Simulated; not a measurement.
The lawrencium ion Lr3+, [Rn] 5f14. Method: non-relativistic Kohn-Sham, PBE, spin-polarised, spherical densities, point nucleus; computed with a radial shooting solver on a logarithmic mesh with Libxc functionals. Every spin shell is full or empty, so the densities are truly spherical. Functionals are evaluated on that one density, not self-consistently. Rank these exchange functionals by their error against the exact value of the orbitals, and give that value: LDA, B88, PBE, PW91, B86b, G96, r2SCAN, MVS.

Answer. Exact: -519.344 hartree. From best to worst, with 100 (|E| - |E exact|)/|E exact| (equal figures are ties): B86b 0.00, MVS +0.05, PW91 +0.06, B88 +0.08, r2SCAN -0.22, PBE -0.31, G96 +0.50, LDA -3.36.

Cost: the calculation behind this needed 0.38 s (wall time) on one thread (processor not recorded).
